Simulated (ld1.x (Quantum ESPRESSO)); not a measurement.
# LDA (PZ) PAW dataset for As, scalar-relativistic all-electron reference.

As, PAW, made with ld1.x (Quantum ESPRESSO) 7.5 (LDA (PZ), scalar-relativistic). Core [Ar], reference 3d10 4s2 4p3. Waves: 4s (bound): rcut 1.20, rcutus 1.40 bohr; 4s channel at -0.75 Ry: rcut 1.20, rcutus 1.40 bohr; 4p (bound): rcut 1.85, rcutus 2.15 bohr; 4p channel at 4.1 Ry: rcut 1.85, rcutus 2.15 bohr; 3d (bound): rcut 1.25, rcutus 1.30 bohr; 3d channel at 1.15 Ry: rcut 1.25, rcutus 1.30 bohr. Local part: all-electron potential smoothed inside 2.05 bohr (lloc = -1). Core correction: a·sin(br)/r model core, default radius (ld1.x builds one for every PAW set, though the input has nlcc=.false.). Augmentation charge: BESSEL, radius 1.10 bohr.

All-electron outer shells of the reference configuration (LDA (PZ), scalar-relativistic, ld1.x):

| shell | level (eV) | outermost node (bohr) | outermost maximum (bohr) |
| --- | --- | --- | --- |
| 3s | -189.50 | 0.25 | 0.52 |
| 3p | -133.41 | 0.22 | 0.52 |
| 3d | -40.89 | – | 0.47 |
| 4s | -14.70 | 0.73 | 1.61 |
| 4p | -5.35 | 0.78 | 1.97 |

(1) Estimate the cutoffs (Ry, on a coarse ladder) from which the occupation-weighted sum of valence levels, in a spherical-Bessel basis at the reference potential, stays within 10 and 1 mRy of its value at 400 Ry.

(2) What does a ghost test show?

(3) Is the overlap operator S = 1 + Σ q|β⟩⟨β| positive definite (Bessel basis up to 400 Ry)?

(4) Which valence shell sets the plane-wave cutoff?

Answers

(1) 70 Ry and 140 Ry.

(2) Ghost state, extra bound levels that the all-electron valence spectrum of the same l lacks: s at -15.7 eV. A true bound ghost makes a file unfit for plane-wave use.

(3) Yes: its lowest eigenvalue is 0.11 (d channel).

(4) 3d: its level needs 70 Ry to come within 1 mRy, against 25 Ry for 4s.

Test run stopped at test 1 of 9 (negative rho).

Cost: the run behind this took 0.81 s (wall time) on one thread (processor not recorded).
